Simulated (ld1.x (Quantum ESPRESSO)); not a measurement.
## An all-electron radial function and its pseudo partner (At (Z = 85))

Columns: radius, all-electron u(r) and pseudo u(r) of the 6p shell (level -14.61 eV) of astatine in the configuration [Xe] 4f14 5d10 6s2 6p4; BP86, scalar-relativistic, TM semilocal scheme, ld1.x (Quantum ESPRESSO) 7.5.

```tsv
r (bohr)	all-electron	pseudo
0.078	-0.0579	0.0175
0.155	-0.1098	0.0645
0.232	0.1375	0.1286
0.310	0.2292	0.1937
0.388	0.1277	0.2431
0.465	-0.0481	0.2676
0.542	-0.2095	0.2680
0.620	-0.3163	0.2509
0.698	-0.3569	0.2263
0.775	-0.3402	0.2029
0.852	-0.2808	0.1859
0.930	-0.1920	0.1783
1.008	-0.0872	0.1822
1.085	0.0223	0.1993
1.162	0.1308	0.2314
1.240	0.2349	0.2805
1.318	0.3302	0.3447
1.395	0.4141	0.4165
1.472	0.4871	0.4872
1.550	0.5500	0.5500
1.628	0.6021	0.6021
1.705	0.6438	0.6438
1.782	0.6763	0.6763
1.860	0.7009	0.7009
1.938	0.7178	0.7178
2.015	0.7280	0.7280
```

Problem. How many radial nodes do the two functions have?

Solution. The all-electron 6p function has n − l − 1 = 4 (the table is too coarse to show those close to the nucleus); the pseudo-wave has 0, since the states of the same l below it are removed with the core.

Problem. At about which radius was the pseudo-wave matched?

Solution. 1.55 bohr. The columns agree to 0.0005 from 1.47 bohr on; several derivatives are matched, so the curves merge somewhat inside the radius.

Problem. Is the pseudo-wave norm-conserving?

Solution. Yes: the TM semilocal scheme keeps the norm inside the radius equal to the all-electron one, which fixes the energy derivative of the logarithmic derivative at the level.

Cost: the run behind this took 3.1 s (wall time) on one thread (processor not recorded).
